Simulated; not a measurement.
Co3+, 24 electrons, occupied as [Ar] 3d6. Calculated with a radial shooting solver on a logarithmic mesh with Libxc functionals: non-relativistic Kohn-Sham, LDA (Slater exchange, VWN5 correlation), spin-polarised, spherical densities, point nucleus; open shells are filled with parallel spins first.

Normalised radial functions P(r) = r R(r), r in bohr:

r	3p up	3p down
0.005477	0.0062	0.0061
0.006963	0.0098	0.0097
0.008852	0.0154	0.0153
0.01125	0.0241	0.0239
0.01431	0.0374	0.0371
0.01819	0.0574	0.0569
0.02312	0.0868	0.0860
0.02939	0.1289	0.1278
0.03736	0.1873	0.1856
0.0475	0.2643	0.2620
0.06038	0.3594	0.3562
0.07676	0.4656	0.4615
0.09758	0.5659	0.5608
0.124	0.6297	0.6237
0.1577	0.6142	0.6079
0.2005	0.4749	0.4692
0.2548	0.1866	0.1826
0.324	-0.2293	-0.2301
0.4118	-0.6866	-0.6833
0.5236	-1.0511	-1.0445
0.6656	-1.2004	-1.1942
0.8461	-1.0989	-1.0971
1.076	-0.8204	-0.8245
1.367	-0.4956	-0.5035
1.738	-0.2351	-0.2431
2.21	-0.0832	-0.0884
2.809	-0.0204	-0.0226
3.571	-0.0032	-0.0037

3p up: eigenvalue -104.86 eV, 1 radial node at r = 0.286 bohr, <r> = 0.808 bohr, 90 % of the charge inside 1.24 bohr. 3p down: eigenvalue -100.29 eV, 1 radial node at r = 0.285 bohr, <r> = 0.814 bohr, 90 % of the charge inside 1.25 bohr.

Timing: the calculation behind this took 0.09 s on one thread (processor not recorded).
